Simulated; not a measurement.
The numbers below are computed, except where a source is named.
Question: Spin polarisation of the 6s1 shell in Ba+. Start: [Xe] 6s(up 0.5, down 0.5); electrons of 6s are moved from spin down to spin up, other shells keep equal spins. Code: a radial shooting solver on a logarithmic mesh with Libxc functionals. Model: scalar-relativistic Kohn-Sham, PBE, spin-polarised, spherical densities, point nucleus. Estimate the energy gained and the exchange splitting at a moment of 0.75 Bohr magnetons.

Answer: At moment 0.75 the spin-polarisation energy is -0.084 eV and the 6s exchange splitting 0.450 eV, that is 0.600 eV per Bohr magneton; E = -I m^2/4 would give I = 0.600 eV.

Timing: of two timed runs behind this, the shorter took 0.22 s of wall time and the longer 0.24 s, on one thread (processor not recorded).
